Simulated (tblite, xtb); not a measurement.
C4H8O2S, charge +1, doublet, at a GFN2-xTB geometry (a state made from the parent by changing its charge; the spin is typed, not shown lowest). Base run: GFN1-xTB in xtb.

xtb was given this input:
```
$ xtb mol.xyz --gfn 1 --chrg 1 --uhf 1 --json

# file mol.xyz
15

O      1.58426261     0.87244591    -0.69385620
S      0.62846265     0.41611043     0.25219912
O      0.77092695     0.68694499     1.63898277
C     -1.10509964     0.92985171    -0.31407686
C     -1.57533113    -0.32285741    -0.99232587
C     -1.15979275    -1.48809120    -0.10526657
C      0.33548013    -1.43942329     0.00523214
H     -1.60648182     1.16065827     0.62430257
H     -1.01402086     1.80610178    -0.95092812
H     -2.66486713    -0.26981489    -1.11531638
H     -1.13880551    -0.41867607    -1.98892930
H     -1.45046683    -2.45498247    -0.53614791
H     -1.62989171    -1.41450173     0.87786405
H      0.76419537    -1.97151335     0.85067432
H      0.87187997    -1.64704436    -0.91909486
```

Programs used: tblite, xtb; a row that names a program was run with it.

The base run was repeated with changes; each row names its change, and settings that it needs were set with it.

```csv
change,ΔE vs base (kJ/mol),G_solv (kcal/mol),SCF cycles
base,0.00,-,11
"program = tblite; method = gfn1; option = (--efield, 0,0,0.1)",4.15,-,-
gbsa = thf,-230.1,-57.04,12
etemp = 10000,-162.1,-,11
acc = 0.0001,0.00,-,18
program = tblite; method = gfn1,0.00,-,-
alpb = toluene,-161.4,-39.18,13
"program = tblite; method = gfn1; option = (--etemp, 2000)",-4.63,-,-
```

ALPB and GBSA are two models with their own fitted parameters for each solvent, which aren't always the measured dielectric constant.
